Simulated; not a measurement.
cis-Ni(SCN)2(PH3)2 (C2H6N2NiP2S2). Total charge 0; triplet. Geometry PBE-D4/def2-SVP; atoms count from 1.

```
atom   x (Å)   y (Å)   z (Å)
 Ni1  -0.183   0.267   0.396
  S2   0.935   1.233   2.583
  C3   0.997   1.883   1.068
  N4   0.959   2.183  -0.101
  S5  -2.590   1.175   0.988
  C6  -2.038  -0.368   1.178
  N7  -1.472  -1.434   1.209
  P8  -0.859   0.371  -1.780
  H9   0.053   0.045  -2.836
 H10  -1.263   1.654  -2.253
 H11  -1.974  -0.400  -2.241
 P12   1.488  -1.285   0.424
 H13   2.861  -0.891   0.332
 H14   1.519  -2.331  -0.556
 H15   1.567  -2.102   1.590
```

The name describes the singlet; other states may take another shape. At PBE0-D4/def2-TZVP a singlet of charge 0 lies 0.13 eV below the triplet, each at its own geometry.

Q: Estimate the Mulliken populations from the PBE0/def2-TZVP orbitals of the program.

A: 
| atom | charge (e) | spin (α − β) | d electrons |
| --- | --- | --- | --- |
| Ni1 | 0.07 | 1.34 | 8.70 |
| S2 | -0.17 | 0.17 | – |
| C3 | -0.08 | -0.02 | – |
| N4 | -0.10 | 0.07 | – |
| S5 | -0.17 | 0.17 | – |
| C6 | -0.08 | -0.02 | – |
| N7 | -0.10 | 0.07 | – |
| P8 | -0.04 | 0.11 | – |
| H9 | 0.10 | 0.00 | – |
| H10 | 0.14 | 0.00 | – |
| H11 | 0.12 | 0.00 | – |
| P12 | -0.04 | 0.11 | – |
| H13 | 0.12 | 0.00 | – |
| H14 | 0.10 | 0.00 | – |
| H15 | 0.14 | 0.00 | – |
Mulliken values depend strongly on the basis.

Q: Where does the spin sit?

A: Summed by element: Ni 1.34, S 0.33, C -0.04, N 0.15, P 0.21, H 0.01, of 2 unpaired in all. Largest on single atoms: Ni1 1.34, S5 0.17, S2 0.17.

Q: And the Mayer bond orders between heavy atoms (over 0.3)?

A: Ni1–S2 0.46 (2.64 Å); Ni1–N4 0.31 (2.28 Å); Ni1–S5 0.46 (2.64 Å); Ni1–N7 0.31 (2.28 Å); Ni1–P8 0.70 (2.28 Å); Ni1–P12 0.70 (2.28 Å); S2–C3 1.50 (1.65 Å); C3–N4 2.40 (1.21 Å); S5–C6 1.50 (1.65 Å); C6–N7 2.40 (1.21 Å).
